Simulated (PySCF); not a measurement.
Screening by computed properties: pick the candidate that meets the target.

All species are isolated and taken at one optimised geometry, non-relativistic unless stated; the electronic structure was computed with PySCF and density fitting.

Dipoles, sizes and rotational constants follow the conformer. The torsions of the flexible species, by atom-mapped SMILES:
- `[CH3:1][O:2][Si@H:3]([NH2:4])[N:5]([CH3:6])[CH3:7]`: C1–O2–Si3–N4 -52°, O2–Si3–N5–C6 180°, H–N4–Si3–O2 63°, H–N4–Si3–O2 -161°
- `[CH:1]#[C:2][CH2:3][Si@H:4]([CH3:5])[C:6]#[N:7]`: C2–C3–Si4–C5 -60°
- `[CH2:1]=[CH:2]/[C:3]([C:4]#[N:5])=[CH:6]/[SiH3:7]`: C1–C2–C3–C4 0°
- `[CH3:1][CH2:2][O:3][Si@H:4]([NH2:5])[NH:6][CH3:7]`: C1–C2–O3–Si4 -179°, C2–O3–Si4–N5 49°, O3–Si4–N6–C7 -179°, H–N5–Si4–O3 -174°, H–N5–Si4–O3 50°
- `[CH2:1]=[CH:2][PH:3][CH2:4][CH3:5]`: C1–C2–P3–C4 120°, C2–P3–C4–C5 -168°
- `[CH3:1][CH:2]([CH3:3])[Si:4]([NH2:5])([NH2:6])[OH:7]`: C1–C2–Si4–N5 -178°, H–N5–Si4–C2 179°, H–N5–Si4–C2 47°, H–N6–Si4–C2 55°, H–N6–Si4–C2 -172°, H–O7–Si4–C2 65°
- `[H]/[P:5]=[C:3](\[CH2:2][CH3:1])[CH3:4]`: C1–C2–C3–C4 87°
- `[CH3:1][NH:2][CH2:3][Si@@H:4]([NH2:5])[O:6][CH3:7]`: C1–N2–C3–Si4 65°, N2–C3–Si4–N5 39°, C3–Si4–O6–C7 178°, H–N5–Si4–C3 -62°, H–N5–Si4–C3 78°

Question: Wanted: HOMO energy below -9 eV (CAM-B3LYP/def2-SVPD) and static isotropic polarisability below 100 au (CAM-B3LYP/def2-SVPD), at GFN2-xTB geometries. Which candidate meets both?
A. `CO[Si@H](N)N(C)C`
B. `C(C#C)[Si@@H](C#N)C`
C. `c1pc(c(Cl)c(n1)C)C`
D. `C=C/C(C#N)=C/[SiH3]`

Answer: B. Computed values:
```csv
species,HOMO energy,static isotropic polarisability
C(C#C)[Si@@H](C#N)C,-9.24 eV,85.2 au
C=C/C(C#N)=C/[SiH3],-8.73 eV,95.4 au
c1pc(c(Cl)c(n1)C)C,-8.37 eV,115.4 au
CO[Si@H](N)N(C)C,-7.55 eV,82.0 au
```

Question: Wanted: dipole moment between 1.1 D and 1.6 D (CAM-B3LYP/def2-SVPD) and lowest triplet excitation (Tamm–Dancoff) above 5 eV (TDA CAM-B3LYP/def2-SVPD), at GFN2-xTB geometries. Which candidate meets both?
A. `C=CPCC`
B. `C#CC[Si@H](C)C#N`
C. `c1(pcnc(C)c1Cl)C`
D. `CCO[Si@H](N)NC`
E. `CC(C)[Si](N)(N)O`
F. `CO[Si@H](N)N(C)C`

Answer: F. Computed values:
```
         species  dipole moment  lowest triplet excitation (Tamm–Dancoff)
CC(C)[Si](N)(N)O         0.45 D                                   6.26 eV
c1(pcnc(C)c1Cl)C         1.04 D                                   3.12 eV
          C=CPCC         1.22 D                                   4.09 eV
CO[Si@H](N)N(C)C         1.42 D                                   5.87 eV
  CCO[Si@H](N)NC         1.75 D                                   5.75 eV
C#CC[Si@H](C)C#N         3.53 D                                   5.46 eV
```

Question: Wanted: HOMO–LUMO gap between 9 eV and 9.5 eV (CAM-B3LYP/def2-SVPD) and electronic spatial extent ⟨r²⟩ about the centre of nuclear charge above 1200 bohr² (CAM-B3LYP/def2-SVPD), at GFN2-xTB geometries. Which candidate meets both?
A. `CNC[Si@@H](N)OC`
B. `C#CC[Si@H](C)C#N`
C. `CCO[Si@H](N)NC`
D. `C=CPCC`
E. `Cc1ncpc(C)c1Cl`
F. `CO[Si@H](N)N(C)C`
G. `[H]/P=C(/C)CC`

Answer: C. Computed values:
```csv
species,HOMO–LUMO gap,electronic spatial extent ⟨r²⟩ about the centre of nuclear charge
Cc1ncpc(C)c1Cl,7.60 eV,1565 bohr²
[H]/P=C(/C)CC,7.86 eV,641 bohr²
CNC[Si@@H](N)OC,8.31 eV,1255 bohr²
CO[Si@H](N)N(C)C,8.71 eV,1106 bohr²
C=CPCC,8.83 eV,737 bohr²
CCO[Si@H](N)NC,9.11 eV,1310 bohr²
C#CC[Si@H](C)C#N,9.87 eV,1155 bohr²
```

Question: Wanted: lowest singlet excitation between 5.3 eV and 6.3 eV (TDDFT CAM-B3LYP/def2-SVPD) and smallest rotational constant below 1.5 GHz (GFN2-xTB), at GFN2-xTB geometries. Which candidate meets both?
A. `[H]/P=C(/C)CC`
B. `CO[Si@H](N)N(C)C`
C. `C#CC[Si@H](C)C#N`
D. `C=CPCC`
E. `Clc1c(pcnc1C)C`

Answer: B. Computed values:
```csv
species,lowest singlet excitation,smallest rotational constant
Clc1c(pcnc1C)C,4.06 eV,0.694 GHz
[H]/P=C(/C)CC,4.88 eV,2.098 GHz
C=CPCC,5.80 eV,1.784 GHz
CO[Si@H](N)N(C)C,5.99 eV,1.153 GHz
C#CC[Si@H](C)C#N,6.53 eV,0.985 GHz
```

Timing: 9 timed runs behind this (TDDFT CAM-B3LYP/def2-SVPD; inputs of 14 to 19 atoms) took 14 s to 2.6 min of wall time each (median 79 s), on one thread of various Arm Neoverse and Intel Xeon processors (where recorded). Some hosts were shared, so the times are rough.
